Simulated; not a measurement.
A set of 12 reactions (redistribution), with CCSD(T)/CBS values in kJ/mol:

```csv
reaction,ΔE
`[SeH][SiH2][SeH]` + `FC1(Br)C[SiH2]1` → `[SeH][SiH2]Br` + `FC1([SeH])C[SiH2]1`,-47.6
`[CH3][SnH]([OH])[F]` + `[CH3][Al]([Cl])[I]` → `[CH3][Sn]([OH])([F])[Cl]` + `[CH3][AlH][I]`,66.4
`O[SiH2][AsH2]` + `[NH2][GeH2][CH2][SiH3]` → `[NH2][GeH2][SiH2]O` + `[SiH3]C[AsH2]`,41.7
`[F][GaH][ZnH]` + `FC[SiH3]` → `F[CH2][ZnH]` + `[F][GaH][SiH3]`,43.0
`NCO[SiH2]Cl` + `C=[CH][InH2]` → `NCO[SiH3]` + `C=[CH][InH][Cl]`,-30.3
`[BH2][AlH][O]C` + `C[S][Cd][F]` → `[BH2][AlH][S]C` + `C[O][Cd][F]`,110.0
`OB(O)[Se]C(F)(F)F` + `C[Te]C(F)(F)F` → `OB(O)[Te]C(F)(F)F` + `C[Se]C(F)(F)F`,18.3
`[CH3][SnH]([OH])[F]` + `[NH2][Ge][Br]` → `[CH3][SnH]([F])[Br]` + `[NH2][Ge][OH]`,-22.1
`[OH][GeH]` + `[SiH3][SiH2]S` → `[GeH2]` + `O[SiH2][SiH2]S`,9.8
`[CH3][SnH]([OH])[F]` + `[CH3][GeH2][CH2]Cl` → `[OH][SnH]([F])[CH2]Cl` + `[CH3][GeH2][CH3]`,13.2
`C=C[SiH2]O[SiH2]F` + `C=[CH][GeH3]` → `C=C[SiH2][GeH3]` + `C=CO[SiH2]F`,150.1
`BB[SiH3]` + `[CH3][Ge]([SH])([Cl])[Cl]` → `BB([SiH3])S` + `[CH3][GeH]([Cl])[Cl]`,-45.2
```

Gas-phase electronic energies from the program, PBE0-D4/def2-TZVP geometries. CBS: MP2 limit from def2 TZ/QZ plus the TZ coupled-cluster correction, frozen cores. This one scheme is used for every species. Functionals use def2-TZVPP. B3LYP here is the variant with VWN-RPA as its local correlation; programs differ in this. def2 core potentials past Kr. For As, Br, Cd, Ga, Ge, I, In, Se, Sn, Te outer-core shells are correlated without core-valence functions, which leaves a few kJ/mol of doubt a bond. Scalar relativity is left out up to krypton. One conformer a species, not always the lowest.

(1) Give the mean, mean absolute and largest difference (level minus CCSD(T)/CBS, kJ/mol) for: PBE0-D4, B3LYP-D4, ωB97M-V, B2PLYP, PBE, B3LYP, SCS-MP2/def2-TZVPP, CCSD/def2-TZVPP, CCSD(T)/def2-TZVPP, MP2/def2-QZVPP, SCS-MP2/def2-QZVPP, HF/CBS(def2), MP2/CBS(def2), CCSD/CBS(def2). (Estimate.)

The largest T1 diagnostic in the set is 0.018, for `C[O][Cd][F]` (customary mark 0.02).

CCSD(T)/CBS is a level of theory with its own doubt, and the functionals carry their triple-zeta basis error, so these figures describe this set and don't rank the functionals.

## Answers

(1) The program gave:
```tsv
level	mean	mean absolute	largest
PBE0-D4	-2.6	4.6	-25.5
B3LYP-D4	-0.9	3.3	-12.7
ωB97M-V	0.1	2.6	7.7
B2PLYP	0.0	1.9	-5.1
PBE	-4.4	9.1	-38.3
B3LYP	-0.7	3.7	-14.8
SCS-MP2/def2-TZVPP	1.2	1.6	8.3
CCSD/def2-TZVPP	0.4	1.3	3.2
CCSD(T)/def2-TZVPP	-0.4	1.8	-3.9
MP2/def2-QZVPP	1.2	2.4	8.3
SCS-MP2/def2-QZVPP	1.3	2.0	10.3
HF/CBS(def2)	3.2	8.7	19.2
MP2/CBS(def2)	1.4	2.4	8.4
CCSD/CBS(def2)	0.7	1.8	-3.7
```

Wall-clock times of runs on species here (3 to 13 atoms): PBE0-D4/def2-TZVPP single point (46 runs), 0.55 to 7 s each on 2 to 4 threads, plus one NVIDIA H100 GPU for 3 of the runs; wB97M-V/def2-TZVPP single point (46 runs), 2 to 21 s each on 2 to 4 threads, plus one NVIDIA H100 GPU for 3 of the runs; CCSD(T)/def2-QZVPP single point (5 runs), 2 s to 3.9 min each on 2 to 3 threads, plus one NVIDIA H100 GPU for 4 of the runs; PBE0-D4/def2-TZVP vibrational analysis (37 runs), 3 s to 4.2 min each on 2 to 4 threads, plus one NVIDIA H100 GPU for one of the runs. They ran on various AMD EPYC, Arm Neoverse and Intel Xeon processors (where recorded). Some hosts and some GPUs were shared, so the times are rough. The program was a development build.
